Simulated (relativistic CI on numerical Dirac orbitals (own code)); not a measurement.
Radial parameters of Mc³⁺

These numbers are calculated, not measured: Dirac-Coulomb-Breit CI, separate exchange-only KLI orbitals for each configuration, model QED, valence Slater integrals scaled by 0.85, P86 correlation energy added to each configuration (own radial code, finite nucleus).

Slater integrals F^k, G^k are unscaled and averaged over j, outside the closed core [Rn] 5f14; ζ comes from projecting the Hamiltonian with its Breit term on Σ l·s of the shell.

- 6d10 7s 7p: G^1(7s,7p) = 45546, ζ(7p) = 44735 cm⁻¹; <r>(7s) = 1.958, <r^2>(7s) = 4.266, <r>(7p) = 2.603, <r^2>(7p) = 7.625 (bohr units).
- 6d10 7s 7d: G^2(7s,7d) = 6302.5, ζ(7d) = 1669.7 cm⁻¹; <r>(7s) = 1.935, <r^2>(7s) = 4.167, <r>(7d) = 3.95, <r^2>(7d) = 17.34 (bohr units).
- 6d9 7s2 7p: ζ(6d) = 15136, F^2(6d,7p) = 35750, G^1(6d,7p) = 18181, G^3(6d,7p) = 14410, ζ(7p) = 48520 cm⁻¹; <r>(6d) = 1.432, <r^2>(6d) = 2.323, <r>(7p) = 2.564, <r^2>(7p) = 7.387 (bohr units).

In this model ζ of a weakly bound d, f or g electron outside closed shells comes out too small, for d by up to a factor of two or three and at times with the wrong sign; that of an outer p electron is too small as well.

Correlation outside the listed configurations is missing or only estimated: errors of thousands of cm⁻¹ between configurations and terms are usual at this charge. Rates and lifetimes follow the computed energies and can be off by large factors. The fine structure of a lone outer electron comes out too small, for d and f at times inverted, and misplaced configurations move strength between like terms.

Averages of the first 10 configurations, taken without configuration mixing, which lowers the lowest level and can move excited configurations by several eV; other configurations of the list can lie among them:

```
Configuration  Parity  States  Average energy above the lowest level (eV)
     6d10 7s2    even       1                                         0.3
   6d10 7s 7p     odd      12                                        16.1
   6d10 7s 7d    even      20                                        29.6
   6d9 7s2 7p     odd      60                                        21.7
   6d10 7s 7f     odd      28                                        38.0
   6d9 7s2 6f     odd     140                                        38.8
   6d10 7s 8s    even       4                                        27.6
   6d10 7s 8p     odd      12                                        32.3
   6d10 7s 6f     odd      28                                        32.3
   6d9 7s2 8s    even      20                                        34.1
```

The calculation behind this took 3.4 s of wall time on one thread of Arm Neoverse V1. The host was shared, so the time is rough.
